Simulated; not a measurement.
Reaction (ligand exchange at a B–C bond): `C#CCBCC` + `[SiH3]S` → `CCBS[SiH3]` + `C#CC`

Isolated molecules relaxed with PBE0-D4/def2-TZVP; ΔE leaves out vibrations. CBS: MP2 limit from def2 TZ/QZ plus the TZ coupled-cluster correction, frozen cores. This one scheme is used for every species. DFT in def2-TZVPP. B3LYP here is the variant with VWN-RPA as its local correlation; programs differ in this. Each species was taken in one conformer, which may not be the lowest.

| level | ΔE (kcal/mol) | difference from CCSD(T)/CBS |
| --- | --- | --- |
| PBE-D4 | -21.1 | -0.1 |
| r2SCAN-D4 | -20.9 | 0.1 |
| PBE0-D4 | -21.0 | 0.0 |
| B3LYP-D4 | -20.9 | 0.1 |
| ωB97X-V | -20.4 | 0.6 |
| ωB97M-V | -20.2 | 0.8 |
| B2PLYP | -21.4 | -0.4 |
| PBE | -21.4 | -0.4 |
| r2SCAN | -21.0 | 0.0 |
| PBE0 | -21.3 | -0.3 |
| B3LYP | -21.3 | -0.3 |
| HF/def2-TZVPP | -21.3 | -0.3 |
| MP2/def2-TZVPP | -21.2 | -0.2 |
| SCS-MP2/def2-TZVPP | -21.0 | 0.0 |
| CCSD/def2-TZVPP | -20.6 | 0.4 |
| CCSD(T)/def2-TZVPP | -20.9 | 0.1 |
| HF/def2-QZVPP | -21.0 | 0.0 |
| MP2/def2-QZVPP | -21.1 | -0.1 |
| SCS-MP2/def2-QZVPP | -21.0 | 0.0 |
| HF/CBS(def2) | -21.0 | 0.0 |
| MP2/CBS(def2) | -21.2 | -0.2 |
| CCSD/CBS(def2) | -20.7 | 0.3 |
| CCSD(T)/CBS | -21.0 | 0 |

Largest T1 diagnostic among the species: 0.012.

CCSD(T)/CBS has its own doubt, a few kJ/mol and more with outer-core shells, so smaller differences from it don't rank the levels.

Wall-clock times of runs on species here (6 to 15 atoms): PBE-D4/def2-TZVPP single point (4 runs), 0.7 to 16 s each; B3LYP-D4/def2-TZVPP single point (4 runs), 0.95 to 26 s each; PBE0-D4/def2-TZVP relaxation (4 runs), 4.9 s to 3.4 min each; CCSD(T)/def2-TZVPP single point (4 runs), 7 s to 20 min each. They ran on 2 to 4 threads of Arm Neoverse V1 or Intel Xeon at 2.5 GHz (where recorded). Some hosts were shared with other jobs. The program was a development build.
